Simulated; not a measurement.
The numbers below are computed, except where a source is named.
Species: Rg XI. Configuration: [Rn] 5f13 6d2 (not the ground configuration).

Level of theory: scalar-relativistic Kohn-Sham, PBE, spin-polarised, spherical densities, finite nucleus; open shells are filled with parallel spins first (spin-orbit coupling, left out, can overturn this in heavy ions); Fermi nuclear charge, rms radius 6.05 fm (estimated from 0.836 A^(1/3) + 0.57 fm) (a radial shooting solver on a logarithmic mesh with Libxc functionals).

Energy parts (hartree):
total: -45753.9575
kinetic: 60079.1183
electron-nucleus: -120920.2038
Hartree: 15751.7866
exchange-correlation: -664.6586

Orbitals (lengths in bohr, moments of r in powers of bohr; r(max) is where P^2 peaks; r(90%) holds 90 % of the orbital's charge):
orbital  occ.  eigenvalue (hartree)    r(max)       <r>      <r^2>  r(90%)
1s down     1             -6895.801  0.005403  0.009982  0.0001453  0.0190
1s up       1             -6895.801  0.005403  0.009982  0.0001453  0.0190
2s up       1             -1402.057   0.03492   0.04190   0.002114  0.0663
2s down     1             -1402.052   0.03492   0.04190   0.002114  0.0663
2p up       3             -1061.950   0.03224   0.04205   0.002181  0.0692
2p down     3             -1061.946   0.03224   0.04205   0.002181  0.0692
3s up       1             -378.9775    0.1010    0.1093    0.01374   0.161
3s down     1             -378.9659    0.1010    0.1093    0.01374   0.161
3p up       3             -288.1133    0.1092    0.1187    0.01639   0.178
3p down     3             -288.1004    0.1092    0.1187    0.01639   0.178
3d up       5             -231.8093   0.09050    0.1095    0.01399   0.169
3d down     5             -231.7970   0.09050    0.1095    0.01399   0.169
4s up       1             -111.7087    0.2238    0.2332    0.06142   0.333
4s down     1             -111.6984    0.2238    0.2332    0.06142   0.333
4p up       3             -82.28855    0.2498    0.2611    0.07740   0.376
4p down     3             -82.28012    0.2499    0.2611    0.07740   0.376
4d up       5             -60.85698    0.2526    0.2697    0.08350   0.397
4d down     5             -60.84709    0.2526    0.2696    0.08348   0.397
4f up       7             -40.81271    0.2130    0.2562    0.07567   0.389
4f down     7             -40.79940    0.2130    0.2562    0.07566   0.389
5s up       1             -32.88374    0.4465    0.4609     0.2375   0.648
5s down     1             -32.84905    0.4464    0.4608     0.2374   0.648
5p up       3             -23.10503    0.5103    0.5318     0.3172   0.752
5p down     3             -23.06578    0.5103    0.5317     0.3171   0.752
5d up       5             -15.31354    0.5611    0.5992     0.4062   0.862
5d down     5             -15.27241    0.5611    0.5990     0.4058   0.861
6s up       1             -10.29222    0.8820    0.9270     0.9539    1.30
6s down     1             -10.23296    0.8807    0.9248     0.9494    1.29
5f up       7              -8.13764    0.6206    0.7098     0.5820    1.06
5f down     6              -8.09078    0.6204    0.7084     0.5794    1.06
6p up       3              -7.51323     1.053     1.116      1.383    1.56
6p down     3              -7.43478     1.051     1.114      1.378    1.56
6d up       2              -5.22845     1.272     1.367      2.079    1.93
6d down     0              -5.14163     1.270     1.369      2.086    1.94

The highest occupied level is 6d up at -142.27 eV. The electron density at the nucleus is 3.697e+07 e/bohr^3 (large components only).

Time and hardware: the run behind this took 0.4 s of wall time on one thread (processor not recorded).
